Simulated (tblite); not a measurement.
Species: C₇H₁₀O.
Numbering: `[O:1]=[CH:2][C@@:3]12[CH2:4][CH2:5][CH2:6][C@@H:7]1[CH2:8]2` (hydrogens: H9 on C2; H10, H11 on C4; H12, H13 on C5; H14, H15 on C6; H16 on C7; H17, H18 on C8)

Computed with GFN2-xTB (tblite), gas phase: Langevin dynamics at 200 K from the optimised GFN2-xTB geometry, time step 0.5 fs, friction 0.01 fs⁻¹, 2000 steps. The instantaneous temperature is 2·E(kin)/(3Nk) with all 3N coordinates.

```
t (fs)  T (K)  E(pot) above start (eV)  O1=C2 (Å)  C2–C3 (Å)  C3–C4 (Å)  C4–C5 (Å)  C5–C6 (Å)  C2–H9 (Å)  O1–C2–C3–C4 (°)
     0    170                    0.000      1.204      1.462      1.517      1.534      1.535      1.111                0
    25    123                    0.244      1.212      1.483      1.533      1.572      1.561      1.090              -12
    50    146                    0.268      1.214      1.495      1.525      1.539      1.516      1.108              -12
    75    112                    0.383      1.187      1.455      1.481      1.520      1.496      1.090              -12
   100    158                    0.312      1.212      1.488      1.513      1.546      1.563      1.106              -12
   125    182                    0.322      1.216      1.504      1.490      1.546      1.508      1.106               -4
   150    165                    0.401      1.189      1.497      1.487      1.528      1.549      1.120                0
   175    165                    0.438      1.230      1.497      1.494      1.568      1.559      1.092               -1
   200    182                    0.371      1.205      1.489      1.473      1.587      1.525      1.100               -4
   225    164                    0.379      1.208      1.476      1.513      1.570      1.557      1.102                0
   250    205                    0.328      1.218      1.468      1.528      1.535      1.558      1.102                4
   275    148                    0.508      1.192      1.526      1.510      1.497      1.533      1.106               10
   300    194                    0.537      1.206      1.454      1.509      1.546      1.555      1.083               19
   325    242                    0.456      1.217      1.432      1.534      1.526      1.566      1.084               19
   350    228                    0.472      1.181      1.471      1.481      1.524      1.525      1.076               24
   375    161                    0.536      1.206      1.468      1.522      1.517      1.494      1.066               20
   400    149                    0.499      1.223      1.442      1.522      1.545      1.562      1.077               10
   425    153                    0.444      1.198      1.490      1.496      1.528      1.575      1.094                0
   450    192                    0.297      1.196      1.484      1.513      1.506      1.521      1.106                1
   475    173                    0.402      1.228      1.444      1.520      1.487      1.527      1.113                4
   500    210                    0.341      1.191      1.462      1.521      1.516      1.501      1.140                4
   525    172                    0.346      1.221      1.474      1.570      1.522      1.490      1.114               -1
   550    162                    0.458      1.225      1.427      1.577      1.532      1.530      1.119               -4
   575    199                    0.366      1.194      1.454      1.574      1.536      1.541      1.130               -7
   600    144                    0.426      1.174      1.447      1.550      1.537      1.527      1.131              -18
   625    206                    0.434      1.218      1.424      1.583      1.561      1.522      1.143              -21
   650    170                    0.455      1.212      1.482      1.561      1.548      1.544      1.140               -2
   675    165                    0.389      1.193      1.462      1.559      1.525      1.520      1.111                4
   700    118                    0.521      1.197      1.445      1.516      1.519      1.544      1.141               -8
   725    118                    0.480      1.202      1.467      1.555      1.584      1.539      1.148               -9
   750    163                    0.391      1.209      1.461      1.535      1.550      1.554      1.152               -5
   775    148                    0.444      1.209      1.454      1.532      1.529      1.511      1.135                2
   800    176                    0.305      1.203      1.467      1.543      1.535      1.536      1.123               -1
   825    201                    0.361      1.202      1.441      1.518      1.568      1.582      1.113               -2
   850    196                    0.356      1.205      1.466      1.505      1.574      1.544      1.113                4
   875    199                    0.406      1.217      1.473      1.558      1.517      1.535      1.114                1
   900    190                    0.462      1.190      1.447      1.524      1.526      1.527      1.113               -2
   925    150                    0.570      1.197      1.465      1.543      1.540      1.570      1.104               -8
   950    197                    0.392      1.230      1.469      1.519      1.536      1.568      1.099               10
   975    199                    0.427      1.198      1.470      1.509      1.515      1.542      1.105                4
  1000    176                    0.535      1.176      1.469      1.569      1.542      1.529      1.089               10
```

**Question.** From 500 fs on, how do temperature and potential energy compare with equipartition?

**Answer.** The mean temperature of these 21 frames is 174 K against the target 200 K, and the mean potential energy 0.42 eV against 48 × kT/2 = 0.41 eV for 48 classical harmonic modes. For 18 atoms in a canonical ensemble the temperature itself scatters by T·√(2/(3N)) = 38 K; here its standard deviation is 27 K. The whole run lasts only 10 friction times of 100 fs, so these averages carry a wide statistical error.

**Question.** What are the kinetic and total energies of the listed frame with the highest potential energy?

**Answer.** The one at 925 fs, 0.570 eV above the start. Its kinetic energy is 3NkT/2 = 0.348 eV at 150 K, so the sum is 0.92 eV; over the listed frames the sum runs from 0.39 to 1.02 eV, since the thermostat adds and removes energy.

**Question.** How much do the listed bonds fluctuate from 500 fs on?

**Answer.** 
```json
{"bond": "O1=C2", "at the start (Å)": "1.204", "mean (Å)": "1.203", "standard deviation (Å)": "0.014"}
{"bond": "C2–C3", "at the start (Å)": "1.462", "mean (Å)": "1.458", "standard deviation (Å)": "0.015"}
{"bond": "C3–C4", "at the start (Å)": "1.517", "mean (Å)": "1.544", "standard deviation (Å)": "0.024"}
{"bond": "C4–C5", "at the start (Å)": "1.534", "mean (Å)": "1.539", "standard deviation (Å)": "0.019"}
{"bond": "C5–C6", "at the start (Å)": "1.535", "mean (Å)": "1.536", "standard deviation (Å)": "0.021"}
{"bond": "C2–H9", "at the start (Å)": "1.111", "mean (Å)": "1.123", "standard deviation (Å)": "0.017"}
```

The motion is classical and holds no zero-point motion.

The cost below is that of the whole dynamics run. On an Arm Neoverse V1 with one thread, no GPU, on a shared host, this took 12 s wall and 0.18 GiB of memory at its peak.
